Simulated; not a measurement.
Trial structure: [C3H9Ge]+, multiplicity 3.

```xyz
13

C      1.5429     0.8626    -0.3768
C      0.8597    -0.3866     0.0912
C     -0.1488    -0.4245     1.0437
Ge    -1.8015    -0.2954    -0.3390
H      2.5551     0.8085    -0.1053
H      1.0564     1.7326    -0.0089
H      1.5144     0.8037    -1.4823
H      1.2020    -1.3316    -0.3682
H     -0.3116    -1.3249     1.5544
H     -0.3101     0.4908     1.6125
H     -1.6879    -1.5337    -1.2258
H     -1.6129     0.9528    -1.0948
H     -2.8577    -0.3544     0.6992
```
Charge +1, spin multiplicity 3.

Level of theory: PBE/def2-TZVP, unrestricted as run.

After 25 energy evaluations the energy has fallen by 31.6 kcal/mol and the intended bonds are there. The end point (C1): minimum.

Final geometry:
Bonds (Å): C1–C2 1.521, C1–H5 1.105, C1–H6 1.097, C1–H7 1.102, C2–C3 1.439, C2–H8 1.094, C3–Ge4 2.270, C3–H9 1.108, C3–H10 1.107, Ge4–H11 1.535, Ge4–H12 1.534, Ge4–H13 1.537; angles (°): C2–C1–H5 109.9, C2–C1–H6 112.6, C2–C1–H7 107.8, H5–C1–H6 108.4, H5–C1–H7 108.8, H6–C1–H7 109.4, C1–C2–C3 116.4, C1–C2–H8 117.3, C3–C2–H8 125.1, C2–C3–Ge4 106.9, C2–C3–H9 119.8, C2–C3–H10 119.1, Ge4–C3–H9 96.9, Ge4–C3–H10 94.5, H9–C3–H10 112.8, C3–Ge4–H11 99.8, C3–Ge4–H12 99.9, C3–Ge4–H13 96.4, H11–Ge4–H12 117.6, H11–Ge4–H13 117.7, H12–Ge4–H13 118.0.

At this level the state lies 73.0 kcal/mol above the end found at multiplicity 1. At the end point <S²> = 2.00. Bonds are judged by distance (1.2 times the sum of covalent radii, 1.32 for bridging hydrogen, 1.5 where pieces are held stiffly; atoms across a flat four-ring of two O, N, S or halogen bridges, and doubly bridged s-block atoms, are not joined).
